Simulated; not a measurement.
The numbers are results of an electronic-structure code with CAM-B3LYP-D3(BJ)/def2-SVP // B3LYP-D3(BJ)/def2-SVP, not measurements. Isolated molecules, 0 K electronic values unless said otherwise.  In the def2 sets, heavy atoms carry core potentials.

Reference species: adamantane-like cage (HSn)3(methylSn)O6 (neutral, multiplicity 1).

The HOMO–LUMO gap is 8.74 eV and the LUMO is -0.71 eV.

Changed species: adamantane-like cage (HSn)3(trifluoromethylSn)O6 (Y = trifluoromethyl; the reference has Y = methyl).

Q: Predict the effect on the HOMO–LUMO gap and LUMO.

A: the HOMO–LUMO gap drops by 0.13 eV, to 8.61 eV; the LUMO drops by 0.49 eV, to -1.20 eV.
